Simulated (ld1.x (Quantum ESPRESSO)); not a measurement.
# At: one change to a TM potential, before and after

ld1.x (Quantum ESPRESSO) 7.5 input, shortened:

```
&input
   title='At', zed=85., rel=1, dft='PBE', iswitch=3,
   config='[Xe] 4f14 5d10 6s2 6p4 6d-2'
 /
 &inputp
   pseudotype=2, tm=.true., lloc=0,
   nlcc=.false.
 /
3
6P  2  1   4.00   0.00  1.90  1.90  0.0
6D  3  2  -2.00   0.10  1.90  1.90  0.0
6S  1  0   2.00   0.00  1.55  1.55  0.0
 &test
   configts(1)='6s2 6p4'
 /
```

Change: wave 6p (bound): rc 1.90 bohr becomes 6p (bound): rc 1.84 bohr.

Cutoffs: the cutoffs (Ry, on a coarse ladder) from which the occupation-weighted sum of valence levels, in a spherical-Bessel basis at the reference potential, stays within 10 and 1 mRy of its value at 400 Ry; they do not see the model core or the augmentation charge, which bear on the density cutoff. Errors are all-electron minus pseudo energies relative to the spin-unpolarised reference configuration.

Q: How do hardness, ghosts and transferability respond?

A: The potential gets neither clearly harder nor softer (55 Ry and 100 Ry → 55 Ry and 100 Ry); both files keep a bound ghost (d); of the 7 tests that both files solve, the error grows in 1 and shrinks in 0 by more than 15 % and 0.3 meV (median size 11.5 → 11.6 meV).

```tsv
quantity	base	changed
cutoff, loose	55 Ry	55 Ry
cutoff, tight	100 Ry	100 Ry
loose cutoff by channel (10 mRy a level)	p 12 Ry, s 35 Ry	p 25 Ry, s 35 Ry
bound ghosts	d	d
error for 6s2 6p5, meV [ΔE -10.48 eV]	+5.2	+5.2
error for 6s2 6p3, meV [ΔE 18.70 eV]	-11	-12
error for 6s2 6p2, meV [ΔE 46.33 eV]	-33	-34
error for 6s1 6p5, meV [ΔE 13.54 eV]	+8.5	+9.9
error for 6s2 6p1, meV [ΔE 83.44 eV]	-46	-51
error for 6s2 6p5.3, meV [ΔE -12.16 eV]	+6.5	+6.5
error for 6s1 6p6, meV [ΔE 2.38 eV]	+13	+14
s: phases at 2.04 bohr within 0.05 rad from the reference energy up to (Ry; the scan ends near 5)	2.0	2.0
p: phases at 2.04 bohr within 0.05 rad from the reference energy up to (Ry; the scan ends near 5)	4.2	4.1
d: phases at 2.04 bohr within 0.05 rad from the reference energy up to (Ry; the scan ends near 5)	1.2	1.2
```

 A true bound ghost makes a file unfit for plane-wave use even where its test errors are small: the radial tests pick states by their node count and pass the ghost by.

Of two timed runs behind this, the shorter took 1.7 s of wall time and the longer 1.8 s, on one thread (processor not recorded).
